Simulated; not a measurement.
Task: The mean radii <r> (bohr) of the occupied orbitals of an atom or ion are listed with their occupations. All-electron calculation, non-relativistic Kohn-Sham, RPBE, spin-unpolarised, spherical densities, point nucleus. Program: a radial shooting solver on a logarithmic mesh with Libxc functionals.

| orbital | occ. | <r> |
|---|---|---|
| 1s | 2 | 0.01662 |
| 2s | 2 | 0.06958 |
| 2p | 6 | 0.05869 |
| 3s | 2 | 0.1734 |
| 3p | 6 | 0.1645 |
| 3d | 10 | 0.1426 |
| 4s | 2 | 0.3710 |
| 4p | 6 | 0.3707 |
| 4d | 10 | 0.3676 |
| 4f | 14 | 0.3561 |
| 5s | 2 | 0.7718 |
| 5p | 6 | 0.8068 |
| 5d | 10 | 0.9047 |
| 6s | 2 | 1.757 |
| 6p | 6 | 1.999 |
| 5f | 3 | 1.480 |
| 7s | 1 | 5.346 |
| 6d | 1 | 3.619 |

Name the element and its charge.

Result: Z = 91, protactinium, charge 0: Pa in [Rn] 5f3 6d1 7s1. The 1s radius gives Z: for a bare nucleus <r> = 1.5/Z, 0.01648 bohr for Z = 91, and screening makes it slightly larger (0.01662 here). The occupations add up to 91, and the charge is Z minus that.

The calculation behind this needed 0.23 s of wall time on one thread of Arm Neoverse N1. The host was shared with other jobs.
